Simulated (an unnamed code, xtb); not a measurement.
PBE against PBE0 for SnI4, multiplicity 1. Each level is taken at its own relaxed geometries (xtb for GFN2-xTB; the unnamed code for the rest; where no basis is named, def2-TZVP with def2 ECPs; DFT functionals carry a dispersion term only where D3 is named).

The structure compared is the lowest at PBE0 among those that both levels reach and that pass the checks made (modes over 15 cm⁻¹, clear bonding, no singlet with degenerate open orbitals and, where defined, T1 under 0.022 for singlets or 0.03 for open shells and <S²> within 0.1 of the pure value). Its geometry at PBE0:

```xyz
5

I     -1.5553    -0.6569    -2.0662
Sn     0.0000     0.0000     0.0000
I      0.5122     2.6177    -0.0691
I      2.2917    -1.3588    -0.1446
I     -1.2486    -0.6021     2.2799
```
Charge 0, spin multiplicity 1.

```
quantity                               GFN2-xTB    PBE   PBE0  PBE − PBE0
-------------------------------------  --------  -----  -----  ----------
mean I–Sn bond (Å)                        2.741  2.701  2.668      +0.033
highest mode (cm⁻¹)                         209    206    220         -14
harmonic zero-point energy (kcal/mol)      1.44   1.45   1.55       -0.10
```

The ab initio and DFT runs are restricted. Only some starts were tried; other isomers or loose complexes may lie lower. Modes are matched by rank, not by symmetry. 

PBE0 is itself an approximate functional, so these are differences between two approximations. Differences are taken before rounding.
Bonds are judged by distance (1.2 times the sum of covalent radii, 1.32 for bridging hydrogen, 1.5 where pieces are held stiffly; atoms across a flat four-ring of two O, N, S or halogen bridges, and doubly bridged s-block atoms, are not joined).
